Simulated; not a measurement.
Task: Excited configurations of the nobelium ion No2+: one electron is placed in a higher orbital outside [Rn] 5f13. The ground configuration is [Rn] 5f14. All-electron calculation, scalar-relativistic Kohn-Sham, SCAN, spin-polarised, spherical densities, finite nucleus; open shells are filled with parallel spins first (spin-orbit coupling, left out, can overturn this in heavy ions); meta-GGA in the generalised Kohn-Sham scheme; Fermi nuclear charge, rms radius 5.9 fm (estimated from 0.836 A^(1/3) + 0.57 fm). Program: a radial shooting solver on a logarithmic mesh with Libxc functionals. Excitation = E - E(ground); binding = E(ion) - E, where the ion is the core of charge +3; n* = 3/sqrt(2 binding) in atomic units, and the quantum defect is n - n*.

outer orbital  excitation (eV)  binding (eV)     n*  quantum defect  eigenvalue (eV)  <r> (bohr)
6d                       9.403        19.298  2.519           3.481          -15.025       2.427
6f                      20.997         7.704  3.987           2.013           -6.172       5.869
7p                      13.769        14.932  2.864           4.136          -12.787       3.984
7f                      23.634         5.068  4.916           2.084           -4.234       10.20

Estimate the row for 7d.

Result: excitation (eV) 19.401; binding (eV) 9.301; n* 3.628; quantum defect 3.372; eigenvalue (eV) -7.795; <r> (bohr) 5.825. The Delta-SCF ionisation energy is 28.701 eV (NIST Atomic Spectra Database: 25.8 eV, semi-empirical). Self-interaction in the functional shifts the binding energies and quantum defects, so they are the method's values and not measured ones. Open shells are spherical and high-spin; term and fine-structure splittings are not resolved. Spin-orbit splitting is averaged out at the scalar-relativistic level.

Cost: 7 timed runs behind this needed 0.31 to 0.34 s of wall time each (median 0.32 s), on one thread (processor not recorded).
